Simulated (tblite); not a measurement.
Compound: C₆H₉ClF (doublet state).
Geometry (GFN2-xTB, Å), atoms numbered from 1 in this order:
```xyz
17
C6H9ClF angstrom
C     -1.1719   -1.2343    0.4962
C     -1.0856    0.0473    0.0239
C     -2.3206    0.7677   -0.4459
C      0.1176    0.7391   -0.0350
F      0.0990    1.9909   -0.5577
C      1.4797    0.2678    0.3325
C      2.1290   -0.4598   -0.8499
Cl     3.7354   -1.0883   -0.3930
H     -2.1182   -1.7404    0.5302
H     -0.3162   -1.7773    0.8501
H     -2.1745    1.1542   -1.4529
H     -3.1776    0.1015   -0.4423
H     -2.5298    1.6152    0.2049
H      2.0945    1.1301    0.5993
H      1.4287   -0.4049    1.1891
H      1.5260   -1.3133   -1.1594
H      2.2773    0.2164   -1.6917
```

Method: GFN2-xTB as coded in tblite; computed harmonic values from a numerical Hessian at the method's own geometry, unscaled. Against measured fundamentals such values can be off by several per cent, at times by over 20. One conformer, not necessarily the lowest. Open shells enter through the occupations alone, without spin polarisation, and single modes of such species can be off by tens of per cent.

Harmonic wavenumbers (cm⁻¹): 41.5, 72.9, 75.6, 80.4, 162.8, 226.8, 255.0, 354.7, 367.0, 436.0, 490.4, 527.1, 568.5, 725.0, 761.1, 776.1, 794.6, 930.9, 972.4, 1010.6, 1024.0, 1039.2, 1086.6, 1157.2, 1199.8, 1223.1, 1247.5, 1293.8, 1371.5, 1407.1, 1436.0, 1447.8, 1460.5, 1474.6, 1482.0, 1508.2, 2980.0, 2984.1, 2991.8, 2999.3, 3019.0, 3033.8, 3061.8, 3135.4, 3167.3.

A = 3484, B = 755.1, C = 654.6 MHz; mass 135.038 u (most abundant isotopes); point group C1, symmetry number 1; spin multiplicity 2.

Q: What is the zero-point energy?

A: ½Σν̃ = 28930 cm⁻¹ = 82.72 kcal/mol.

Q: Entropy at 200 K, 1 bar (ideal gas, RRHO, classical rotation)?

A: Translation 38.66, rotation 28.42, vibration 20.54, spin (R ln 2) 1.38: S = 89.0 cal/(mol K).

Q: And Cp and H(200 K) − H(0)?

A: Cp = 27.53 cal/(mol K), of which vibrations give 19.58 (their classical limit is 45 R = 89.4); H(200 K) − H(0) = 3.71 kcal/mol without the zero-point energy, 2.12 from vibrations.

Q: Blend soft modes into free rotors: weight 1/[1 + (100 cm⁻¹/ν̃)⁴] for the oscillator and the rest for a rotor with moment μB/(μ + B), μ = h/(8π²ν), B = 10⁻⁴⁴ kg m². What vibrational entropy results?

A: 18.49 cal/(mol K) in place of 20.54, which changes −T·S at 200 K by +0.41 kcal/mol.

Q: How do the functions run with temperature in this model?

A: 
```json
{"T (K)": "50", "S (cal/(mol K))": "61.7", "Cp (cal/(mol K))": "14.4", "H − H(0) (kcal/mol)": "0.54", "G − H(0) (kcal/mol)": "-2.55", "ln q(vib)": "0.73"}
{"T (K)": "100", "S (cal/(mol K))": "73.2", "Cp (cal/(mol K))": "19.1", "H − H(0) (kcal/mol)": "1.38", "G − H(0) (kcal/mol)": "-5.94", "ln q(vib)": "2.20"}
{"T (K)": "298.15", "S (cal/(mol K))": "101.6", "Cp (cal/(mol K))": "36.1", "H − H(0) (kcal/mol)": "6.83", "G − H(0) (kcal/mol)": "-23.45", "ln q(vib)": "7.54"}
{"T (K)": "373.15", "S (cal/(mol K))": "110.4", "Cp (cal/(mol K))": "42.5", "H − H(0) (kcal/mol)": "9.78", "G − H(0) (kcal/mol)": "-31.40", "ln q(vib)": "9.41"}
{"T (K)": "500", "S (cal/(mol K))": "124.2", "Cp (cal/(mol K))": "52.0", "H − H(0) (kcal/mol)": "15.80", "G − H(0) (kcal/mol)": "-46.29", "ln q(vib)": "12.48"}
{"T (K)": "750", "S (cal/(mol K))": "148.0", "Cp (cal/(mol K))": "65.3", "H − H(0) (kcal/mol)": "30.58", "G − H(0) (kcal/mol)": "-80.40", "ln q(vib)": "18.21"}
{"T (K)": "1000", "S (cal/(mol K))": "168.0", "Cp (cal/(mol K))": "73.9", "H − H(0) (kcal/mol)": "48.04", "G − H(0) (kcal/mol)": "-119.97", "ln q(vib)": "23.48"}
```

q(vib) and H(0) count from the zero-point level.

Hindered rotation and anharmonicity are outside this model. Other conformers, if any are populated, would add a mixing term that is left out. The structure is chiral; the term R ln 2 for an equal mix with its mirror image is left out.

The GFN2-xTB harmonic vibrations run behind this (17 atoms in its input) took 0.61 s of wall time on one thread of Arm Neoverse V1, with a peak memory of 0.17 GiB. The host was shared with other jobs.
